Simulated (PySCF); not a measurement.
# Removing the step error of a finite difference

System: H₄Al (SMILES [AlH4-]), charge -1, singlet, at a GFN2-xTB geometry (such geometries of metal compounds can be far from the true shape), atoms displaced at random by about 0.08 Å a coordinate. Level: HF/def2-SVP, gradient (PySCF). Sums are taken with unrounded values, so a last digit can differ.

Central differences of the energy along y of atom 4 gave a gradient component of -0.010007 Eh/bohr at step 0.05 and -0.009056 Eh/bohr at step 0.2 (atomic units).

Extrapolate to zero step.

The leading error of a symmetric difference goes as h², so A(h) = A0 + c h². Then c = (-0.009056 - (-0.010007))/(0.2² - 0.05²) = 0.0254 (atomic units) and A0 = -0.010007 - c × 0.05² = -0.010070 Eh/bohr. The analytic value from the same program and level is -0.010070 Eh/bohr: the smaller step missed it by 0.000063, the extrapolation by 0.000000.
